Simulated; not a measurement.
A nudged elastic band was laid between two geometries of CH₄MgSe (7 atoms, charge 0, multiplicity 1).

All numbers below come from RKS revPBE-D4/def2-SVPD.

```json
{"movable images": "9", "climbing image": "yes", "spring": "5.0 eV/Å²", "optimiser": "quadratic models (default)", "start path": "through a guess of the saddle point", "force threshold": "0.05 eV/Å", "iteration limit": "60", "end points": "relaxed"}
```

Image 0:

```xyz
7
Properties=species:S:1:pos:R:3
C -1.001 0.659 -0.307
Se -0.338 0.016 1.470
Mg 1.688 -1.129 0.641
H -1.275 -0.188 -0.961
H -0.258 1.304 -0.807
H -1.907 1.257 -0.103
H 3.092 -1.919 0.066
```

Image 10:

```xyz
7
Properties=species:S:1:pos:R:3
C -0.225 0.164 -0.412
Se -1.104 0.551 1.317
Mg 1.532 -0.966 -0.017
H -0.940 -0.385 -1.059
H 0.021 1.127 -0.904
H -2.245 1.380 0.822
H 2.962 -1.872 0.253
```

(1) Which bonds break or form, and what moves?

(2) Give the energies along the band, and the barrier.

(3) What is the geometry of the highest image?

(4) What are the harmonic wavenumbers there?

Results:

(1) Bonds broken: C1–H6. Bonds formed: C1–Mg3, Se2–H6.

(2) The run converged. The highest image is number 5 of 0 to 10, 2.38 eV above the first end and 1.04 eV above the last; the last end lies 1.34 eV above the first. A vibrational analysis at the climbing image gives one clearly imaginary mode, 815i cm⁻¹: a first-order saddle point. The orbitals stay closed-shell, which can raise the energy where a bond breaks towards radicals; this wasn't checked here.

| image | path coordinate (Å) | energy (eV) | C1–H6 (Å) | C1–Mg3 (Å) | Se2–H6 (Å) |
| --- | --- | --- | --- | --- | --- |
| 0 | 0.00 | 0.00 | 1.10 | 3.37 | 2.54 |
| 1 | 0.40 | 0.03 | 1.10 | 3.10 | 2.54 |
| 2 | 0.79 | 0.31 | 1.09 | 2.76 | 2.40 |
| 3 | 1.18 | 0.96 | 1.09 | 2.50 | 2.16 |
| 4 | 1.58 | 1.84 | 1.19 | 2.29 | 1.84 |
| 5 | 1.97 | 2.38 | 1.60 | 2.13 | 1.55 |
| 6 | 2.33 | 2.20 | 1.99 | 2.08 | 1.48 |
| 7 | 2.69 | 1.80 | 2.28 | 2.08 | 1.46 |
| 8 | 3.05 | 1.45 | 2.53 | 2.11 | 1.48 |
| 9 | 3.40 | 1.35 | 2.67 | 2.13 | 1.49 |
| 10 | 3.76 | 1.34 | 2.66 | 2.13 | 1.49 |

(3) 
```xyz
7
Properties=species:S:1:pos:R:3
C -0.383 0.274 -0.611
Se -0.669 0.206 1.652
Mg 1.287 -0.811 0.132
H -1.280 -0.197 -1.055
H -0.293 1.340 -0.900
H -1.380 0.910 0.467
H 2.719 -1.722 0.316
```

(4) 815i, 70, 196, 297, 311, 345, 509, 569, 924, 1016, 1304, 1583, 2020, 2988, 3096 cm⁻¹.

Run time: 5.9 min on 2 threads of Arm Neoverse V1, with other jobs on the host, peak memory 0.16 GiB.
